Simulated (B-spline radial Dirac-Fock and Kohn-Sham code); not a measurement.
## The L3-M23M23 Auger spectrum of Md⁺

System: the Md⁺ ion, 1s2 2s2 2p6 3s2 3p6 3d10 4s2 4p6 4d10 4f14 5s2 5p6 5d10 5f13 6s2 6p6 7s1.

Model: ΔSCF Dirac-Fock with Breit, self-energy and vacuum polarisation, finite nucleus, configuration average. Program: a radial B-spline solver. The two-hole levels come from diagonalising the Coulomb interaction among the jj configurations; intensities are independent-particle Coulomb rates. Kinetic energies are from the vacuum level. Electron correlation is not included. Open outer shells are spectators and are not coupled to the holes.

```
kinetic energy (eV)  J  leading jj holes (weight)  leading LS term (weight)
             7205.4  0                M2M2 (1.00)                ³P0 (0.66)
             8669.7  2                M2M3 (1.00)                ¹D2 (0.67)
             8683.2  1                M2M3 (1.00)                ³P1 (1.00)
            10104.0  0                M3M3 (1.00)                ¹S0 (0.66)
            10131.6  2                M3M3 (1.00)                ³P2 (0.67)
```

The intensity is shared as follows: 10131.6 eV 38.9 %, 8669.7 eV 34.1 %, 8683.2 eV 14.9 %, 10104.0 eV 12.1 %, 7205.4 eV 0.0 %.

The strongest line, by its leading LS label ³P2, lies at 10131.6 eV. The mean weight of the leading component is 1.00 in jj and 0.73 in LS coupling, so jj labels describe these levels better.

Values without a named source are computed, but for edge energies of neutral atoms, which are taken from tables.
